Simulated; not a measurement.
`B[SiH](Cl)Br` + `CN[SiH3]` → `BN(C)[SiH3]` + `Cl[SiH2]Br` at 400 K and 1 bar (cleavage of the B–Si bond).

Computed with an electronic-structure code on PBE0-D4/def2-TZVP structures; ΔE is electronic, products minus reactants. CCSD(T)/CBS adds triple-zeta CCSD(T) − MP2 to the extrapolated MP2 energy (def2 sets, frozen cores). For Br outer-core shells are correlated without core-valence functions, which leaves a few kJ/mol of doubt a bond. Scalar relativity is left out up to krypton. Close contacts that the SMILES don't draw, and that count in the energies: Br···B 2.50 Å in `B[SiH](Cl)Br`.

```json
{"species": "`B[SiH](Cl)Br`", "CCSD(T)/CBS energy (Eh)": "-3348.83268", "H − E (kJ/mol)": "113.8", "S (J/(mol·K))": "369.6"}
{"species": "`CN[SiH3]`", "CCSD(T)/CBS energy (Eh)": "-386.04948", "H − E (kJ/mol)": "233.7", "S (J/(mol·K))": "327.3"}
{"species": "`BN(C)[SiH3]`", "CCSD(T)/CBS energy (Eh)": "-411.47782", "H − E (kJ/mol)": "271.1", "S (J/(mol·K))": "354.8"}
{"species": "`Cl[SiH2]Br`", "CCSD(T)/CBS energy (Eh)": "-3323.46904", "H − E (kJ/mol)": "73.3", "S (J/(mol·K))": "324.7"}
```

H − E and S are ideal-gas, rigid-rotor, harmonic terms from PBE0-D4/def2-TZVP, for one conformer and one mirror image of each species. 1 Eh = 2625.50 kJ/mol, R = 8.31446 J/(mol·K).

By hand: ΔE, ΔH, ΔS and ΔG.

ΔE = (-411.47782) + (-3323.46904) − (-3348.83268) − (-386.04948) = -0.06470 Eh = -169.9 kJ/mol. Δ(H − E) = 271.1 + 73.3 − 113.8 − 233.7 = -3.1, so ΔH = -173.0 kJ/mol. ΔS = 354.8 + 324.7 − 369.6 − 327.3 = -17.4 J/(mol·K). ΔG = -173.0 − 400 × (-17.4)/1000 = -166.0 kJ/mol.

By hand: the equilibrium constant, and the temperature at which ΔG would vanish if ΔH and ΔS stayed fixed.

log₁₀ K = −ΔG/(RT ln 10) = 21.7. ΔG = 0 at ΔH/ΔS = 9943 K, far beyond where these terms or the molecules hold.

ΔH outweighs TΔS. A doubt of 5 kJ/mol in ΔE shifts log₁₀ K by 0.7 here. Other conformers and mirror images would add mixing entropy, several J/(mol·K) or more a flexible species. These are equilibria of isolated gas molecules and say nothing of rates. Largest T1 diagnostic: 0.012 (customary marks: 0.02 for closed shells, 0.045 for open ones).

Wall times of runs on species here (5 to 12 atoms): PBE0-D4/def2-TZVP relaxation (4 runs), 13 to 52 s each; PBE0-D4/def2-TZVP vibrational analysis (4 runs), 38 s to 3.8 min each. They ran on 2 threads of Arm Neoverse V2 (where recorded). Some hosts were shared with other jobs. The program was a development build.
